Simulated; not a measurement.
Question: The mean radii <r> (bohr) of the occupied orbitals of an atom or ion are listed with their occupations. Method: Dirac Kohn-Sham, PBE, spin-unpolarised, spherical densities, finite nucleus; Fermi nuclear charge, rms radius of each element as measured or else 0.836 A^(1/3) + 0.57 fm; computed with a radial shooting solver on a logarithmic mesh with Libxc functionals.

| orbital | occ. | <r> |
|---|---|---|
| 1s1/2 | 2 | 0.009488 |
| 2s1/2 | 2 | 0.03887 |
| 2p1/2 | 2 | 0.02992 |
| 2p3/2 | 4 | 0.04369 |
| 3s1/2 | 2 | 0.1034 |
| 3p1/2 | 2 | 0.09524 |
| 3p3/2 | 4 | 0.1198 |
| 3d3/2 | 4 | 0.1020 |
| 3d5/2 | 6 | 0.1085 |
| 4s1/2 | 2 | 0.2219 |
| 4p1/2 | 2 | 0.2170 |
| 4p3/2 | 4 | 0.2615 |
| 4d3/2 | 4 | 0.2527 |
| 4d5/2 | 6 | 0.2643 |
| 4f5/2 | 6 | 0.2434 |
| 4f7/2 | 8 | 0.2488 |
| 5s1/2 | 2 | 0.4379 |
| 5p1/2 | 2 | 0.4437 |
| 5p3/2 | 4 | 0.5302 |
| 5d3/2 | 4 | 0.5584 |
| 5d5/2 | 6 | 0.5836 |
| 6s1/2 | 2 | 0.8862 |
| 6p1/2 | 2 | 0.9401 |
| 5f5/2 | 6 | 0.6667 |
| 5f7/2 | 8 | 0.6824 |
| 6p3/2 | 4 | 1.167 |
| 6d3/2 | 4 | 1.487 |
| 7s1/2 | 2 | 2.177 |
| 6d5/2 | 6 | 1.601 |
| 7p1/2 | 0.666667 | 2.703 |
| 7p3/2 | 1.33333 | 4.005 |

Name the element and its charge. Open shells, if any, are shared by 2j + 1.

Answer: Z = 114, flerovium, charge 0: Fl in [Rn] 5f14 6d10 7s2 7p2. The 1s radius gives Z: for a bare nucleus <r> = (2 gamma + 1)/(2Z) with gamma = sqrt(1 - (Z/c)^2), 0.009254 bohr for Z = 114, and screening makes it slightly larger (0.009488 here). The occupations add up to 114, and the charge is Z minus that.

Time and hardware: the run behind this took 0.26 s on one thread of Intel Xeon Platinum 8559C. The host was shared with other jobs, which can slow a run.
